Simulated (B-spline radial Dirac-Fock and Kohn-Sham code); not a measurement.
How the levels of californium move as electrons are removed

These are calculated numbers from a radial finite-basis atomic code; the model is multi-electron Dirac-Fock with separately optimised hole states, Breit and Lamb-shift corrections added in first order. Each ion is free and in its tabulated ground configuration. Electron correlation is not included.

Reference: Cf, [Rn] 5f10 7s2, with L2 (2p1/2) 25112.1 eV, M4 (3d3/2) 4490.3 eV, N2 (4p1/2) 1634.2 eV, O3 (5p3/2) 263.6 eV, O6,7 (5f) 6.73 eV, Kα1 (K-L3) 115029.7 eV, Kβ1 (K-M3) 129809.3 eV, Lα1 (L3-M5) 15656.4 eV. Shifts from it, in eV (a dash: the subshell is empty, belongs to an open shell averaged over j, or its hole state is left out as unreliable):

```
 ion               configuration  L2 (2p1/2)  M4 (3d3/2)  N2 (4p1/2)  O3 (5p3/2)  O6,7 (5f)    Kα1    Kβ1    Lα1
 Cf⁺               [Rn] 5f10 7s1        +7.1        +7.1        +7.1        +7.1       +7.0  +0.02  +0.03  +0.02
Cf²⁺                   [Rn] 5f10           ?           ?           ?           ?          ?      ?      ?      ?
Cf³⁺                    [Rn] 5f9       +32.4       +32.7       +32.7       +32.2      +30.7  -0.32  -0.61  -0.26
Cf⁴⁺                    [Rn] 5f8       +51.3       +52.0       +52.0       +50.7      +47.6  -0.77  -1.43  -0.60
Cf⁵⁺                    [Rn] 5f7       +71.7       +72.9       +72.7       +70.4      +65.7  -1.26  -2.33  -0.96
Cf⁶⁺                    [Rn] 5f6       +93.4       +95.1       +94.8       +91.2      +84.7  -1.80  -3.29  -1.35
Cf⁷⁺                    [Rn] 5f5      +116.4      +118.6      +118.1      +113.0     +104.7  -2.38  -4.32  -1.76
Cf⁸⁺                    [Rn] 5f4      +140.6      +143.4      +142.6      +135.7     +125.6  -3.00  -5.41  -2.18
Cf⁹⁺  [Xe] 4f14 5d10 5f7 6s2 6p2      +145.2      +145.1      +144.0      +139.9     +132.7  +0.68  +0.88  +0.10
```

**Question.** Give the missing shifts for Cf²⁺.

**Answer.** L2 (2p1/2) +15.2, M4 (3d3/2) +15.2, N2 (4p1/2) +15.2, O3 (5p3/2) +15.1, O6,7 (5f) +15.1, Kα1 +0.08, Kβ1 +0.12, Lα1 +0.04 (eV).

Over this range L2 (2p1/2) moves by +145.2 eV and Kα1 by +0.7 eV: a line is a difference of two levels that shift in the same direction.
